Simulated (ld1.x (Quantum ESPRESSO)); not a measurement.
PBE TM dataset for Np, scalar-relativistic all-electron reference.

```
Element                 : neptunium
Generator               : ld1.x (Quantum ESPRESSO) 7.5
Type                    : norm-conserving Troullier–Martins (Kleinman–Bylander form)
Functional              : PBE
Relativity              : scalar-relativistic
Frozen core             : [Xe] 4f14 5d10 6s2
Valence charge          : 13
Reference configuration : 5f4 6p6 6d1 7s2 7p0
Partial waves           : 7s (bound): rc 3.30 bohr; 6p (bound): rc 2.00 bohr; 6d (bound): rc 2.60 bohr; 5f (bound): rc 1.35 bohr
Local potential         : all-electron potential smoothed inside 1.20 bohr (lloc = -1)
Core correction         : a·sin(br)/r model core inside 1.00 bohr
```

All-electron outer shells of the reference configuration (PBE, scalar-relativistic, ld1.x):

```
shell  level (eV)  outermost node (bohr)  outermost maximum (bohr)
   5d     -104.66                   0.42                      0.78
   6s      -49.96                   0.76                      1.32
   6p      -23.99                   0.87                      1.58
   7s       -4.30                   1.71                      3.42
   5f       -4.27                   0.43                      1.02
   6d       -2.26                   1.05                      2.35
   7p       -1.14                   2.17                      4.92
```

Calculated quality:

```
Cutoffs needed      : 120 Ry and 140 Ry (the cutoffs (Ry, on a coarse ladder) from which the occupation-weighted sum of valence levels, in a spherical-Bessel basis at the reference potential, stays within 10 and 1 mRy of its value at 400 Ry)
Ghost test          : ghost states, extra bound levels that the all-electron valence spectrum of the same l lacks: s at -408.5 eV, p at -119.4 eV, s at -99.0 eV, d at -9.6 eV; a true bound ghost makes a file unfit for plane-wave use (spherical-Bessel basis up to 400 Ry, 20 bohr box)
Configuration tests : 3 of 7 tests not solved or not reliable; not counted: 5f4 6p6 6d1 7s0 7p0 (solver errors, printed error -4.1 eV); 5f3 6p6 6d2 7s2 7p0 (solver errors, printed error -1053 eV); 5f3 6p6 6d2 7s1 7p0 (solver errors, printed error -1122 eV)
```

Generation and tests took about 3.6 s on one core of a shared server CPU.
